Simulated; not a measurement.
All-electron atom: Rn+ in [Xe] 4f14 5d8 6s2 6p5 7p2 (not the ground configuration).

Method: scalar-relativistic Kohn-Sham, XLYP, spin-polarised, spherical densities, point nucleus; open shells are filled with parallel spins first (spin-orbit coupling, left out, can overturn this in heavy ions); computed with a radial shooting solver on a logarithmic mesh with Libxc functionals.

Energy parts (hartree):
part                       energy
total                 -23554.1022
kinetic                27036.2550
electron-nucleus      -59019.4826
Hartree                 8849.4743
exchange-correlation    -420.3489

Orbitals (lengths in bohr, moments of r in powers of bohr; r(max) is where P^2 peaks; r(90%) holds 90 % of the orbital's charge):
orbital  occ.  eigenvalue (hartree)   <1/r>      <r^2>    r(max)  r(90%)
1s up       1             -3627.248   109.5  0.0003147  0.009114  0.0277
1s down     1             -3627.246   109.5  0.0003147  0.009114  0.0277
2s up       1             -661.5770   25.75   0.004746   0.05338  0.0985
2s down     1             -661.5649   25.75   0.004746   0.05338  0.0985
2p up       3             -560.9243   22.18   0.004118   0.04490  0.0947
2p down     3             -560.9136   22.18   0.004118   0.04490  0.0947
3s up       1             -163.2101   9.527    0.03044    0.1507   0.239
3s down     1             -163.2044   9.527    0.03044    0.1507   0.239
3p up       3             -134.7649   8.506    0.03196    0.1519   0.248
3p down     3             -134.7586   8.506    0.03195    0.1519   0.248
3d up       5             -107.5857   7.950    0.02651    0.1239   0.233
3d down     5             -107.5761   7.950    0.02651    0.1239   0.233
4s up       1             -39.86529   4.128     0.1433    0.3372   0.510
4s down     1             -39.85265   4.127     0.1433    0.3373   0.510
4p up       3             -30.55455   3.681     0.1653    0.3576   0.552
4p down     3             -30.54259   3.680     0.1653    0.3576   0.552
4d up       5             -20.35033   3.319     0.1831    0.3620   0.592
4d down     5             -20.33651   3.319     0.1830    0.3621   0.591
4f up       7              -9.22701   2.953     0.1957    0.3205   0.638
4f down     7              -9.21100   2.955     0.1953    0.3205   0.637
5s up       1              -8.63752   1.802     0.6530    0.7180    1.08
5s down     1              -8.57577   1.806     0.6514    0.7170    1.08
5p up       3              -5.88903   1.561     0.8325    0.7972    1.23
5p down     3              -5.81936   1.564     0.8315    0.7962    1.23
5d up       5              -2.81936   1.262      1.231    0.9221    1.52
5d down     3              -2.74731   1.261      1.235    0.9216    1.53
6s up       1              -1.64427  0.7648      3.251     1.569    2.42
6s down     1              -1.59535  0.7598      3.291     1.572    2.44
6p up       3              -0.98561  0.6208      4.812     1.862    2.97
6p down     2              -0.94713  0.6135      4.917     1.873    3.01
7s up       0              -0.37340  0.3091      18.36     3.739    5.75
6d up       0              -0.35185  0.3992      11.63     2.648    4.78
7s down     0              -0.34725  0.3188      17.45     3.665    5.59
6d down     0              -0.32779  0.3989      11.39     2.692    4.67
7p up       2              -0.24230  0.2452      28.59     4.675    7.16

The highest occupied level is 7p up at -6.593 eV. The configuration is held as typed, so some empty levels lie below it. The density falls to 0.001 e/bohr^3 at r = 5.81 bohr.

Run time: the calculation behind this took 0.36 s on one thread (processor not recorded).
